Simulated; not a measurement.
Results of a calculation; reference values are marked as such.
The protactinium ion Pa4+, configuration [Rn] 5f0.75 7s0.25 (fractional occupations, a model configuration). Code: a radial shooting solver on a logarithmic mesh with Libxc functionals. Model: Dirac Kohn-Sham, PBEsol, spin-unpolarised, spherical densities, finite nucleus; open shells are shared between the two j in proportion to 2j + 1; Fermi nuclear charge, rms radius 5.6995 fm.

Radial electron density D(r) = 4 pi r^2 rho(r):

```
   r/bohr * D(r) (the largest magnitude, 176, reaches the edge; | marks zero)
0.0007523 |    *
  0.00102 |      *
 0.001393 |         *
 0.001903 |              *
   0.0026 |                    *
 0.003523 |                           *
 0.004814 |                                   *
 0.006576 |                                         *
 0.008984 |                                           *
  0.01218 |                                         *
  0.01663 |                                      *
  0.02272 |                                       *
   0.0308 |                                                *
  0.04207 |                                                      *
  0.05748 |                                                 *
  0.07853 |                                           *
   0.1064 |                                                   *
   0.1454 |                                               *
   0.1986 |                                *
   0.2714 |                                    *
   0.3678 |                               *
   0.5024 |               *
   0.6864 |           *
   0.9377 |      *
    1.271 |   *
    1.736 | *
    2.372 |*
    3.215 *
    4.392 *
    5.999 *
```

D(r) has 4 maxima, at r = 0.00898, 0.0428, 0.119, 0.296 bohr, and minima at 0.0183, 0.0754, 0.212 bohr, inside which lie 2.06, 10.91, 30.10 electrons.

The calculation behind this took 0.18 s (wall time) on one thread (processor not recorded).
